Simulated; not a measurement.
The input:
Input:
```yaml
crystal:
  periodic: [false, false, false]
  atoms:
    - {symbol: F, position_ang: [-0.84302752, -1.17072944, -0.50769894]}
    - {symbol: As, position_ang: [0.01319427, -0.00551619, 0.42391172]}
    - {symbol: F, position_ang: [1.41634737, -0.12051314, -0.56435604]}
    - {symbol: F, position_ang: [-0.62169883, 1.31146860, -0.48228800]}
basis:
  gaussian:
    orbitals: 6-31G*
hamiltonian:
  xc: {name: SVWN5}
```

### Question
Estimate the number of basis functions that SVWN5/6-31G* in the program returns for this input.

### Answer
80

### Question
Estimate the total energy that SVWN5/6-31G* returns for this input.

### Answer
-2530.0275 Eh
